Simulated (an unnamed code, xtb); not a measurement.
Molecule: BiCl₂ (charge +1, singlet). It need not be the lowest isomer of its formula. SMILES: [Cl][Bi+][Cl]

Atoms: Bi1, Cl2, Cl3. Bonds: Bi1-Cl2, Bi1-Cl3.

Optimised bond lengths (Å) and angles (degrees) at several levels: GFN2-xTB with xtb; r2SCAN/def2-TZVP with the unnamed code; MP2/def2-TZVP with the unnamed code.

```tsv
coordinate	GFN2-xTB	r2SCAN/def2-TZVP	MP2/def2-TZVP
Bi1-Cl2	2.404	2.353	2.349
Cl2-Bi1-Cl3	93.5	99.3	99.0
```
